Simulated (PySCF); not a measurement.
Consider `C=CC1=C(F)CC=C1` (C7H7F). Numbering: `[CH2:1]=[CH:2][C:3]1=[C:4]([F:5])[CH2:6][CH:7]=[CH:8]1`

Level of theory: ωB97X-D3(BJ)/ma-def2-SVP single points in PySCF, grid level 2; every species was optimised with GFN2-xTB. Zero-point and thermal terms (298.15 K, 1 bar) come from unscaled GFN2-xTB harmonic frequencies, with soft modes damped to free rotors in the entropy.

Q: Rank these of its positions by gas-phase deprotonation enthalpy, most acidic first.
A. C8 (alkene carbon)
B. C2 (alkene carbon)
C. C6 (allylic carbon)

A: C (1444 kJ/mol), A (1658 kJ/mol), B (1691 kJ/mol).

Not ranked, since the method can't order them against a listed neighbour: C7 (1658 kJ/mol).

Q: For C2 (alkene carbon), what are ΔE (electronic) and ΔG(298 K) of the loss of the proton?

A: ΔE = 1726 and ΔG = 1656 kJ/mol, beside ΔH = 1691 kJ/mol. The product is `C=[C-]C1=C(F)CC=C1`.

Q: Of those listed, which site of deprotonation is favoured in diethyl ether (IEF-PCM), and by how much?

A: C6 (allylic carbon), by 189 kJ/mol over C8 (alkene carbon); the gas phase favours the same one.

Caveats: ma-def2-SVP is a small basis, whose errors can reach tens of kJ/mol; the order of C8 and C7 is undecided: the gaps lie inside the method's error (some 20 kJ/mol, one structure a species); C1 is not listed: the run failed or kept an imaginary mode, or the ion rearranged or equalled another.

The PySCF run behind this (15 atoms in its input) took 4.3 min of wall time on one thread of Intel Xeon at 2.7 GHz, with a peak memory of 0.78 GiB. The host was shared with other jobs.
